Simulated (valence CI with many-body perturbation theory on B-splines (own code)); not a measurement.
# Bk XVI: E2, M1 decay

Computed by valence CI with perturbative core correlation (CI+MBPT): four valence electrons over a frozen Dirac-Fock core [Xe] 4f14 5d10, radial functions for each j: 7 s, 7 p, 7 d, 7 f, 4 g, 2 h, with the one-electron correlation potential Σ1, the two-electron term Σ2, the three-electron term Σ3, Breit, model QED; selected CI, second order for the rest, scaled by the run's own slope (own B-spline code, finite nucleus).

No measured levels were compared; by estimate terms of the open shell hold to a few per cent of their energy, and close levels can change places; configurations with another count of f electrons can be misplaced by thousands of cm⁻¹. Among the levels kept, up to 290 cm⁻¹ of a level comes from second order outside the variational space, and about a tenth of that is noise between levels of different J, which matters for small intervals.

Lines 51 to 100 of 120 in falling wavelength, among levels below 473530 cm⁻¹, chosen from the decays that carry over 1 % of a level's rate. Wavelengths and rates use the calculated energies, so an error of 2000 cm⁻¹ moves a line at 151.7 nm by 3 % and its rate by three times that or more. Electric multipoles are in the length gauge, E1 and E2 with the static RPA response of the core. S is in atomic units (e²a₀⁴ for E2 and M2, e²a₀⁶ for E3), for M1 in squared Bohr magnetons. Weak lines are less certain than strong ones. Lines between different terms over intervals too small for the method are left out, as are lines whose strength nearly cancels.

Levels are named by their leading jj configuration (3d3/2^4 stands for four electrons in 3d with j = 3/2), which in mixed levels can hold well under half, so a name can repeat and another be missing.

| λ vac (nm) | Upper | Lower | Type | A (s⁻¹) | S (a.u.) |
| --- | --- | --- | --- | --- | --- |
| 151.7 | (5f5/2 5f7/2 6s^2) J=2 | (5f5/2 6s^2 6p1/2) J=2 | M1 | 4.97e+01 | 3.22e-02 |
| 151.7 | (5f5/2 5f7/2 6s^2) J=2 | (5f5/2 6s^2 6p1/2) J=2 | E2 | 4.04e+00 | 1.45e-01 |
| 139.0 | (5f7/2^2 6s^2) J=2 | (5f7/2 6s^2 6p1/2) J=3 | M1 | 5.12e+01 | 2.55e-02 |
| 135.8 | (5f5/2 5f7/2 6s^2) J=2 | (5f5/2 6s^2 6p1/2) J=3 | M1 | 7.35e+00 | 3.41e-03 |
| 128.2 | (5f7/2^2 6s^2) J=4 | (5f5/2 6s^2 6p1/2) J=3 | M1 | 6.19e+01 | 4.35e-02 |
| 124.3 | (5f7/2^2 6s^2) J=0 | (5f5/2^2 6s^2) J=2 | E2 | 8.77e+00 | 2.33e-02 |
| 115.7 | (5f7/2^2 6s^2) J=2 | (5f5/2 6s^2 6p1/2) J=2 | M1 | 1.56e+01 | 4.50e-03 |
| 106.3 | (5f5/2 5f7/2 6s^2) J=2 | (6s^2 6p1/2^2) J=0 | E2 | 2.88e+00 | 1.75e-02 |
| 106.2 | (5f7/2^2 6s^2) J=2 | (5f5/2 6s^2 6p1/2) J=3 | M1 | 8.03e+00 | 1.78e-03 |
| 99.41 | (5f5/2 5f7/2 6s^2) J=1 | (6s^2 6p1/2^2) J=0 | M1 | 4.01e+02 | 4.39e-02 |
| 83.01 | (5f7/2^2 6s^2) J=0 | (5f5/2 6s^2 6p1/2) J=2 | E2 | 1.20e+02 | 4.24e-02 |
| 75.38 | (5f7/2 6s^2 6p3/2) J=4 | (5f5/2 5f7/2 6s^2) J=6 | E2 | 2.33e+03 | 4.56e+00 |
| 74.89 | (5f5/2 6s^2 6p3/2) J=4 | (5f7/2^2 6s^2) J=6 | E2 | 1.28e+03 | 2.42e+00 |
| 74.05 | (5f7/2 6s^2 6p3/2) J=3 | (5f7/2^2 6s^2) J=4 | E2 | 1.31e+03 | 1.82e+00 |
| 73.27 | (5f5/2 6s^2 6p3/2) J=3 | (5f5/2 5f7/2 6s^2) J=5 | E2 | 1.12e+03 | 1.48e+00 |
| 71.58 | (5f5/2 6s^2 6p3/2) J=2 | (5f5/2 5f7/2 6s^2) J=3 | E2 | 1.19e+03 | 9.95e-01 |
| 70.38 | (6s^2 6p1/2 6p3/2) J=1 | (5f7/2 6s^2 6p1/2) J=3 | E2 | 3.04e+03 | 1.41e+00 |
| 67.58 | (5f7/2 6s^2 6p3/2) J=5 | (5f7/2^2 6s^2) J=6 | E2 | 1.70e+03 | 2.35e+00 |
| 67.32 | (6s^2 6p1/2 6p3/2) J=2 | (5f7/2 6s^2 6p1/2) J=4 | E2 | 1.55e+03 | 9.59e-01 |
| 66.76 | (6s^2 6p1/2 6p3/2) J=2 | (5f7/2 6s^2 6p1/2) J=3 | M1 | 1.74e+03 | 9.57e-02 |
| 66.76 | (6s^2 6p1/2 6p3/2) J=2 | (5f7/2 6s^2 6p1/2) J=3 | E2 | 5.70e+02 | 3.37e-01 |
| 65.83 | (5f5/2 6s^2 6p3/2) J=2 | (5f5/2^2 6s^2) J=2 | M1 | 1.01e+03 | 5.33e-02 |
| 65.40 | (5f7/2 6s^2 6p3/2) J=5 | (5f5/2 5f7/2 6s^2) J=4 | M1 | 2.20e+03 | 2.51e-01 |
| 64.28 | (5f7/2 6s^2 6p3/2) J=4 | (5f5/2 5f7/2 6s^2) J=4 | M1 | 1.07e+03 | 9.49e-02 |
| 63.66 | (5f5/2 6s^2 6p3/2) J=1 | (5f5/2^2 6s^2) J=2 | E2 | 1.59e+03 | 4.46e-01 |
| 63.66 | (5f5/2 6s^2 6p3/2) J=1 | (5f5/2^2 6s^2) J=2 | M1 | 1.41e+03 | 4.04e-02 |
| 61.95 | (5f5/2 6s^2 6p3/2) J=2 | (5f5/2^2 6s^2) J=4 | E2 | 1.10e+03 | 4.47e-01 |
| 60.88 | (6s^2 6p1/2 6p3/2) J=2 | (5f5/2 6s^2 6p1/2) J=2 | M1 | 2.49e+03 | 1.04e-01 |
| 58.96 | (5f7/2 6s^2 6p3/2) J=2 | (5f5/2 5f7/2 6s^2) J=4 | E2 | 1.64e+03 | 5.21e-01 |
| 58.14 | (6s^2 6p1/2 6p3/2) J=2 | (5f5/2 6s^2 6p1/2) J=3 | E2 | 2.52e+03 | 7.49e-01 |
| 58.14 | (6s^2 6p1/2 6p3/2) J=2 | (5f5/2 6s^2 6p1/2) J=3 | M1 | 6.49e+02 | 2.36e-02 |
| 56.78 | (5f7/2 6s^2 6p3/2) J=5 | (5f5/2^2 6s^2) J=4 | M1 | 2.55e+03 | 1.90e-01 |
| 56.65 | (5f5/2 6s^2 6p3/2) J=4 | (5f7/2 6s^2 6p1/2) J=4 | M1 | 5.88e+03 | 3.57e-01 |
| 56.65 | (5f5/2 6s^2 6p3/2) J=4 | (5f7/2 6s^2 6p1/2) J=4 | E2 | 1.96e+03 | 9.18e-01 |
| 56.25 | (5f5/2 6s^2 6p3/2) J=4 | (5f7/2 6s^2 6p1/2) J=3 | M1 | 4.71e+03 | 2.80e-01 |
| 56.25 | (5f5/2 6s^2 6p3/2) J=4 | (5f7/2 6s^2 6p1/2) J=3 | E2 | 1.08e+03 | 4.87e-01 |
| 55.93 | (5f7/2 6s^2 6p3/2) J=4 | (5f5/2^2 6s^2) J=4 | M1 | 1.11e+03 | 6.50e-02 |
| 54.80 | (5f5/2 6s^2 6p3/2) J=3 | (5f5/2 6s^2 6p1/2) J=2 | M1 | 2.42e+04 | 1.03e+00 |
| 54.80 | (5f5/2 6s^2 6p3/2) J=3 | (5f5/2 6s^2 6p1/2) J=2 | E2 | 5.63e+03 | 1.74e+00 |
| 54.14 | (6s^2 6p1/2 6p3/2) J=1 | (6s^2 6p1/2^2) J=0 | M1 | 7.36e+04 | 1.30e+00 |
| 52.75 | (5f7/2 6s^2 6p3/2) J=3 | (5f7/2 6s^2 6p1/2) J=4 | M1 | 1.34e+04 | 5.09e-01 |
| 52.75 | (5f7/2 6s^2 6p3/2) J=3 | (5f7/2 6s^2 6p1/2) J=4 | E2 | 1.08e+04 | 2.75e+00 |
| 52.57 | (5f5/2 6s^2 6p3/2) J=3 | (5f5/2 6s^2 6p1/2) J=3 | M1 | 3.36e+04 | 1.26e+00 |
| 52.57 | (5f5/2 6s^2 6p3/2) J=3 | (5f5/2 6s^2 6p1/2) J=3 | E2 | 9.27e+03 | 2.32e+00 |
| 52.40 | (5f7/2 6s^2 6p3/2) J=3 | (5f7/2 6s^2 6p1/2) J=3 | M1 | 4.45e+04 | 1.66e+00 |
| 52.40 | (5f7/2 6s^2 6p3/2) J=3 | (5f7/2 6s^2 6p1/2) J=3 | E2 | 4.10e+03 | 1.01e+00 |
| 52.37 | (5f7/2 6s^2 6p3/2) J=5 | (5f7/2 6s^2 6p1/2) J=4 | M1 | 5.55e+04 | 3.25e+00 |
| 52.37 | (5f7/2 6s^2 6p3/2) J=5 | (5f7/2 6s^2 6p1/2) J=4 | E2 | 4.14e+03 | 1.60e+00 |
| 52.10 | (5f5/2 6s^2 6p3/2) J=2 | (5f5/2 6s^2 6p1/2) J=2 | M1 | 4.18e+04 | 1.10e+00 |
| 52.10 | (5f5/2 6s^2 6p3/2) J=2 | (5f5/2 6s^2 6p1/2) J=2 | E2 | 3.31e+03 | 5.67e-01 |

Cost: the run behind this needed 5.9 min (wall time) on one thread of Intel Xeon at 2.3 GHz. The host was shared with other jobs, which can slow a run.
